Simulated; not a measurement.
Reactions of CH₇BGeO (`BO[CH2][GeH3]`).

Calculated with an electronic-structure code (gas phase, PBE0-D4/def2-TZVP geometries, no zero-point term in ΔE). CCSD(T)/CBS is the MP2 limit (def2-TZVPP, def2-QZVPP) plus CCSD(T) − MP2 in def2-TZVPP, frozen cores. For Ga, Ge outer-core shells are correlated without core-valence functions, which leaves a few kJ/mol of doubt a bond. Scalar relativity is left out up to krypton. One conformer a species, not always the lowest. Close contacts that the SMILES don't draw, and that count in the energies: Ga···O 2.24 Å in `O[SiH2][CH2][GaH2]`; Ga···O 2.24 Å in `O[SiH]([GeH3])[CH2][GaH2]`.

Q: Order these by ΔE at CCSD(T)/CBS, lowest first. (An estimate is asked.)
A. `BO[CH2][GeH3]` + `OCO[SiH3]` → `BOCO[SiH3]` + `O[CH2][GeH3]`
B. `BO[CH2][GeH3]` + `O[SiH2][CH2][GaH2]` → `O[SiH]([GeH3])[CH2][GaH2]` + `BOC`
C. `BO[CH2][GeH3]` + `CSS` → `CS[S][GeH3]` + `BOC`
D. `BO[CH2][GeH3]` + `C[NH][ZnH]` → `B[N](C)[ZnH]` + `O[CH2][GeH3]`
E. `BO[CH2][GeH3]` + `O[SiH](O)O` → `O[SiH](O)[O][GeH3]` + `BOC`
F. `BO[CH2][GeH3]` + `O[SiH](S)Cl` → `BO[SiH](S)Cl` + `O[CH2][GeH3]`

A: C (-17.7 kcal/mol), E (-14.7 kcal/mol), B (-9.5 kcal/mol), D (-3.1 kcal/mol), A (+0.8 kcal/mol), F (+4.8 kcal/mol).

Largest T1 diagnostic: 0.016, for `B[N](C)[ZnH]`.

Wall-clock times of runs on species here: PBE0-D4/def2-TZVP vibrational analysis (11 runs), 28 s to 3.2 min each. They ran on 2 to 4 threads of various AMD EPYC, Arm Neoverse and Intel Xeon processors (where recorded), plus one NVIDIA H100 GPU for 2 of the runs. Some shared hosts and GPUs; development build.
